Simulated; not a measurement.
Relaxation of Hf(OH)3 (intended: SMILES [OH][Hf]([OH])[OH]; bond Hf1-O4 stretched by 1.4 A). Method: PBE0/def2-TZVP with def2 ECPs, unrestricted as run.

Input:
```yaml
crystal:
  periodic: [false, false, false]
  atoms:
    - { symbol: Hf, position_ang: [0.228, -0.0866, -0.0555] }
    - { symbol: O, position_ang: [1.7118, -0.166, -1.1789] }
    - { symbol: H, position_ang: [1.7266, 0.3987, -1.9614] }
    - { symbol: O, position_ang: [-0.6551, -1.4764, 2.7563] }
    - { symbol: H, position_ang: [-1.5093, -1.2515, 3.1424] }
    - { symbol: O, position_ang: [-0.8943, 1.1117, -0.9266] }
    - { symbol: H, position_ang: [-0.6076, 1.4701, -1.7764] }
basis:
  gaussian: { orbitals: def2-TZVP }
hamiltonian:
  xc: pbe0
magnetization:
  spin_polarized: true
  initial_magnetization: 1
relax:
  f_tol: 0.004
  max_steps: 150
  escape_saddle: false
```

Output:

```
[...]
relax step  15: F+E_penalty+E_count = -7497.00158619 eV  Δ(F+E_penalty+E_count) = -2.095e-4 eV  max|allowed force component| = 7.866e-3 eV/Å  Δτ_max = 0.0142 Å  (34 SCF iters, accepted)
these checks for a lower state are left out or cut short: starts, cluster_reference, orbital_swaps, neighbouring_geometries, increment
integrals: 0.06 GiB planned
978 factors; their error is unknown
mean field: 0.73 GiB planned
mean field -7497.00164687 eV, -275.5097288721 hartree, gradient 6.5e-6 eV, S^2 0.752528; 0 other end points of the search recorded, 0 dependent functions left out
the calculation of the forces begins
reference -7497.00169773 eV, -275.5097307413 hartree; 20, 19 occupied and 131, 132 virtual orbitals, 978 factors
relax step  16: F+E_penalty+E_count = -7497.00164687 eV  Δ(F+E_penalty+E_count) = -6.067e-5 eV  max|allowed force component| = 1.059e-3 eV/Å  Δτ_max = 0.0130 Å  (33 SCF iters, accepted)
these checks for a lower state are left out or cut short: starts, cluster_reference, orbital_swaps, neighbouring_geometries, increment
integrals: 0.06 GiB planned
978 factors; their error is unknown
mean field: 0.73 GiB planned
mean field evaluation 160: about -7497.0017 eV, gradient 5.0e-5 eV
mean field -7497.00165551 eV, -275.5097291897 hartree, gradient 6.6e-6 eV, S^2 0.752528; 0 other end points of the search recorded, 0 dependent functions left out
the calculation of the forces begins
reference -7497.00170638 eV, -275.5097310592 hartree; 20, 19 occupied and 131, 132 virtual orbitals, 978 factors
relax step  17: F+E_penalty+E_count = -7497.00165551 eV  Δ(F+E_penalty+E_count) = -8.644e-6 eV  max|allowed force component| = 8.484e-3 eV/Å  Δτ_max = 0.0081 Å  (33 SCF iters, accepted)
these checks for a lower state are left out or cut short: starts, cluster_reference, orbital_swaps, neighbouring_geometries, increment
integrals: 0.06 GiB planned
978 factors; their error is unknown
mean field: 0.73 GiB planned
mean field -7497.00165845 eV, -275.5097292979 hartree, gradient 6.6e-6 eV, S^2 0.752528; 0 other end points of the search recorded, 0 dependent functions left out
the calculation of the forces begins
reference -7497.00170933 eV, -275.5097311675 hartree; 20, 19 occupied and 131, 132 virtual orbitals, 978 factors
relax step  18: F+E_penalty+E_count = -7497.00165845 eV  Δ(F+E_penalty+E_count) = -2.945e-6 eV  max|allowed force component| = 5.241e-3 eV/Å  Δτ_max = 0.0011 Å  (35 SCF iters, accepted)
these checks for a lower state are left out or cut short: starts, cluster_reference, orbital_swaps, neighbouring_geometries, increment
integrals: 0.06 GiB planned
978 factors; their error is unknown
mean field: 0.73 GiB planned
mean field -7497.00167600 eV, -275.5097299429 hartree, gradient 6.5e-6 eV, S^2 0.752529; 0 other end points of the search recorded, 0 dependent functions left out
the calculation of the forces begins
reference -7497.00172689 eV, -275.5097318130 hartree; 20, 19 occupied and 131, 132 virtual orbitals, 978 factors
relax step  19: F+E_penalty+E_count = -7497.00167600 eV  Δ(F+E_penalty+E_count) = -1.755e-5 eV  max|allowed force component| = 4.867e-4 eV/Å  Δτ_max = 0.0063 Å  (33 SCF iters, accepted)
these checks for a lower state are left out or cut short: starts, cluster_reference, orbital_swaps, neighbouring_geometries, increment
integrals: 0.06 GiB planned
978 factors; their error is unknown
mean field: 0.72 GiB planned
mean field -7496.78482505 eV, -275.5017608174 hartree, gradient 2.7e-5 eV, S^2 0.752671; 0 other end points of the search recorded, 0 dependent functions left out
the calculation of the forces begins
reference -7496.78487654 eV, -275.5017627095 hartree; 20, 19 occupied and 131, 132 virtual orbitals, 978 factors
relax step  20: F+E_penalty+E_count = -7496.78482505 eV  Δ(F+E_penalty+E_count) = +2.169e-1 eV  max|allowed force component| = 2.061e0 eV/Å  Δτ_max = 0.1952 Å  (37 SCF iters, rejected (line search))
these checks for a lower state are left out or cut short: starts, cluster_reference, orbital_swaps, neighbouring_geometries, increment
integrals: 0.06 GiB planned
978 factors; their error is unknown
mean field: 0.73 GiB planned
mean field evaluation 192: about -7497.0017 eV, gradient 6.6e-6 eV
mean field -7497.00167759 eV, -275.5097300012 hartree, gradient 6.6e-6 eV, S^2 0.752529; 0 other end points of the search recorded, 0 dependent functions left out
the calculation of the forces begins
reference -7497.00172848 eV, -275.5097318713 hartree; 20, 19 occupied and 131, 132 virtual orbitals, 978 factors
relax step  21: F+E_penalty+E_count = -7497.00167759 eV  Δ(F+E_penalty+E_count) = -1.586e-6 eV  max|allowed force component| = 1.725e-3 eV/Å  Δτ_max = 0.0007 Å  (33 SCF iters, accepted)
these checks for a lower state are left out or cut short: starts, cluster_reference, orbital_swaps, neighbouring_geometries, increment
integrals: 0.06 GiB planned
978 factors; their error is unknown
mean field: 0.73 GiB planned
mean field -7497.00170891 eV, -275.5097311522 hartree, gradient 6.9e-6 eV, S^2 0.752531; 0 other end points of the search recorded, 0 dependent functions left out
the calculation of the forces begins
reference -7497.00175983 eV, -275.5097330235 hartree; 20, 19 occupied and 131, 132 virtual orbitals, 978 factors
relax step  22: F+E_penalty+E_count = -7497.00170891 eV  Δ(F+E_penalty+E_count) = -3.132e-5 eV  max|allowed force component| = 1.237e-2 eV/Å  Δτ_max = 0.0134 Å  (32 SCF iters, accepted)
these checks for a lower state are left out or cut short: starts, cluster_reference, orbital_swaps, neighbouring_geometries, increment
integrals: 0.06 GiB planned
978 factors; their error is unknown
mean field: 0.72 GiB planned
mean field -7496.93211361 eV, -275.5071735721 hartree, gradient 1.4e-5 eV, S^2 0.752624; 0 other end points of the search recorded, 0 dependent functions left out
the calculation of the forces begins
reference -7496.93216500 eV, -275.5071754605 hartree; 20, 19 occupied and 131, 132 virtual orbitals, 978 factors
relax step  23: F+E_penalty+E_count = -7496.93211361 eV  Δ(F+E_penalty+E_count) = +6.960e-2 eV  max|allowed force component| = 1.458e0 eV/Å  Δτ_max = 0.1463 Å  (36 SCF iters, rejected (line search))
these checks for a lower state are left out or cut short: starts, cluster_reference, orbital_swaps, neighbouring_geometries, increment
integrals: 0.06 GiB planned
978 factors; their error is unknown
mean field: 0.73 GiB planned
mean field -7497.00171333 eV, -275.5097313148 hartree, gradient 6.7e-6 eV, S^2 0.752531; 0 other end points of the search recorded, 0 dependent functions left out
the calculation of the forces begins
reference -7497.00176426 eV, -275.5097331863 hartree; 20, 19 occupied and 131, 132 virtual orbitals, 978 factors
relax step  24: F+E_penalty+E_count = -7497.00171333 eV  Δ(F+E_penalty+E_count) = -4.424e-6 eV  max|allowed force component| = 7.132e-3 eV/Å  Δτ_max = 0.0008 Å  (34 SCF iters, accepted)
these checks for a lower state are left out or cut short: starts, cluster_reference, orbital_swaps, neighbouring_geometries, increment
integrals: 0.06 GiB planned
978 factors; their error is unknown
mean field: 0.73 GiB planned
mean field -7497.00172862 eV, -275.5097318766 hartree, gradient 6.7e-6 eV, S^2 0.752532; 0 other end points of the search recorded, 0 dependent functions left out
the calculation of the forces begins
reference -7497.00177957 eV, -275.5097337487 hartree; 20, 19 occupied and 131, 132 virtual orbitals, 978 factors
relax step  25: F+E_penalty+E_count = -7497.00172862 eV  Δ(F+E_penalty+E_count) = -1.529e-5 eV  max|allowed force component| = 5.540e-4 eV/Å  Δτ_max = 0.0058 Å  (32 SCF iters, accepted)
integrals: 0.06 GiB planned
978 factors; their error is unknown
mean field: 0.73 GiB planned
mean field evaluation 224: about -7480.8924 eV, gradient 7.0e1 eV
mean field -7497.00172862 eV, -275.5097318766 hartree, gradient 3.6e-5 eV, S^2 0.752532; 1 other end points of the search recorded, 0 dependent functions left out
the calculation of the forces begins
reference -7497.00177957 eV, -275.5097337487 hartree; 20, 19 occupied and 131, 132 virtual orbitals, 978 factors
Total energy: -7497.00177957 eV, -275.5097337487 hartree
Atom 0 at    -0.000043    -0.000012    -0.000148 Å, force     0.000024     0.000079    -0.000147 eV/Å
Atom 1 at     1.703546    -0.375244    -0.811349 Å, force    -0.000102     0.000282    -0.000308 eV/Å
Atom 2 at     2.564146    -0.625970    -1.128033 Å, force    -0.000094    -0.000142     0.000258 eV/Å
Atom 3 at    -0.478909    -0.839237     1.663396 Å, force     0.000554    -0.000240    -0.000050 eV/Å
Atom 4 at    -0.808427    -1.199965     2.478914 Å, force    -0.000381     0.000174     0.000013 eV/Å
Atom 5 at    -1.224669     1.214532    -0.852349 Å, force    -0.000307    -0.000154     0.000520 eV/Å
Atom 6 at    -1.755543     1.825896    -1.350532 Å, force     0.000307     0.000001    -0.000286 eV/Å
Dipole moment:     0.000056    -0.000041     0.000234 e Å
```

Vibrations at the relaxed geometry, end of the output:

```
the calculation of the forces begins
reference -7497.00174693 eV, -275.5097325495 hartree; 20, 19 occupied and 131, 132 virtual orbitals, 978 factors
Total energy: -7497.00179503 eV, -275.5097343169 hartree
Atom 0 at    -0.000043    -0.000012    -0.000148 Å, force     0.000089     0.000001    -0.000088 eV/Å
Atom 1 at     1.703546    -0.375244    -0.811349 Å, force    -0.000121     0.000358    -0.000407 eV/Å
Atom 2 at     2.564147    -0.625970    -1.128033 Å, force    -0.000091    -0.000149     0.000266 eV/Å
Atom 3 at    -0.478909    -0.839237     1.663396 Å, force     0.000457    -0.000158    -0.000094 eV/Å
Atom 4 at    -0.808427    -1.199965     2.478914 Å, force    -0.000388     0.000172     0.000022 eV/Å
Atom 5 at    -1.224669     1.214532    -0.852349 Å, force    -0.000260    -0.000220     0.000586 eV/Å
Atom 6 at    -1.755543     1.825897    -1.350532 Å, force     0.000314    -0.000004    -0.000284 eV/Å
Dipole moment:     0.000055    -0.000041     0.000234 e Å
Vibrations: 42.74 65.97 147.72 147.80 243.07 243.23 332.45 332.58 336.59 674.90 674.96 700.58 4027.68 4027.73 4030.81 cm⁻¹, zero-point energy 0.993659 eV
```

Outcome: the stretched Hf1–O4 bond closes again and the molecule returns to the intended Hf(OH)3 (C3h); minimum. The distance rule counts Hf1–H7 as a bond at the start and not at the end, but that was only a close contact of a bent hydroxyl group: H7 stays on its oxygen. Spin–orbit coupling is left out, which matters for heavy atoms. The multiplicity was held at 2; other spin states were not compared, and one may lie lower. <S²> = 0.75. Bonds are judged by distance (1.2 times the sum of covalent radii, 1.32 for bridging hydrogen, 1.5 where pieces are held stiffly; atoms across a flat four-ring of two O, N, S or halogen bridges, and doubly bridged s-block atoms, are not joined). Atom labels in these lines count from 1, the log counts from 0.
